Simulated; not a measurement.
Values are calculated unless marked as measured or tabulated.
Species: the einsteinium ion Es5+. Configuration: [Xe] 4f14 5d9 5f9 6s2 6p6 (not the ground configuration). Level of theory: scalar-relativistic Kohn-Sham, PBEsol, spin-polarised, spherical densities, finite nucleus; open shells are filled with parallel spins first (spin-orbit coupling, left out, can overturn this in heavy ions); Fermi nuclear charge, rms radius 5.85 fm (estimated from 0.836 A^(1/3) + 0.57 fm) (a radial shooting solver on a logarithmic mesh with Libxc functionals).

Radial electron density D(r) = 4 pi r^2 rho(r):

```
   r/bohr * D(r) (the largest magnitude, 199, reaches the edge; | marks zero)
 0.001215 |          *
  0.00162 |               *
 0.002161 |                    *
 0.002882 |                          *
 0.003874 |                                *
 0.005168 |                                     *
 0.006892 |                                        *
 0.009193 |                                       *
  0.01226 |                                    *
  0.01648 |                                  *
  0.02199 |                                        *
  0.02932 |                                                 *
  0.03911 |                                                      *
  0.05258 |                                               *
  0.07013 |                                           *
  0.09354 |                                                   *
   0.1248 |                                                  *
   0.1664 |                                   *
   0.2237 |                                     *
   0.2984 |                                    *
    0.398 |                   *
   0.5308 |             *
   0.7137 |           *
   0.9519 |      *
     1.27 |   *
    1.693 | *
    2.258 *
    3.036 *
     4.05 *
```

D(r) has 4 maxima, at r = 0.00735, 0.0379, 0.107, 0.260 bohr, and minima at 0.0153, 0.0668, 0.188 bohr, inside which lie 1.82, 10.70, 30.32 electrons.

Cost: the run behind this took 0.33 s of wall time on one thread (processor not recorded).
